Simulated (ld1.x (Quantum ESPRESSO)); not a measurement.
Pseudopotential generation for samarium (Sm): ultrasoft, PBE, scalar-relativistic.

Sm, ultrasoft, made with ld1.x (Quantum ESPRESSO) 7.5 (PBE, scalar-relativistic). Core [Kr] 4d10, reference 4f5.5 5s2 5p6 5d0.5 6s2 6p0. Waves: 5s (bound): rcut 1.80, rcutus 2.05 bohr; 6s (bound): rcut 1.80, rcutus 2.05 bohr; 5p (bound): rcut 2.30, rcutus 2.90 bohr; 6p (bound, empty): rcut 2.30, rcutus 2.90 bohr; 5d (bound): rcut 2.20, rcutus 2.65 bohr; 5d channel at 0.6 Ry: rcut 2.20, rcutus 2.65 bohr; 4f (bound): rcut 1.70, rcutus 1.80 bohr; 4f channel at 1.3 Ry: rcut 1.70, rcutus 1.80 bohr. Local part: all-electron potential smoothed inside 2.05 bohr (lloc = -1). Core correction: Bessel-smoothed model core inside 1.05 bohr. Augmentation charge: PSQ, radius 1.40 bohr.

All-electron outer shells of the reference configuration (PBE, scalar-relativistic, ld1.x):

```csv
shell,level (eV),outermost node (bohr),outermost maximum (bohr)
4p,-250.77,0.30,0.56
4d,-131.97,0.28,0.59
5s,-44.98,0.68,1.25
5p,-24.62,0.73,1.42
4f,-5.08,–,0.61
6s,-3.81,1.68,3.57
5d,-2.22,0.83,2.09
6p,-1.29,2.02,4.82
```

What the tests gave:

| Quantity | Value |
| --- | --- |
| Configuration tests | test run stopped at test 1 of 7 (negative rho) |
| Lowest eigenvalue of the overlap operator | -0.31 (p channel); it is negative, so in a basis up to 400 Ry S is not positive definite and the file is unfit for use |
| Density cutoff estimated by the generator | 283 Ry |

The ghost test of this file was not conclusive. Its overlap operator is not positive definite in a basis up to 400 Ry (lowest eigenvalue p -0.31), so the file is unfit for use: the generalised eigenproblem breaks down once the basis is large enough, and its test numbers describe a broken file.

Generation and tests took about 2.2 s on one core of a shared server CPU.
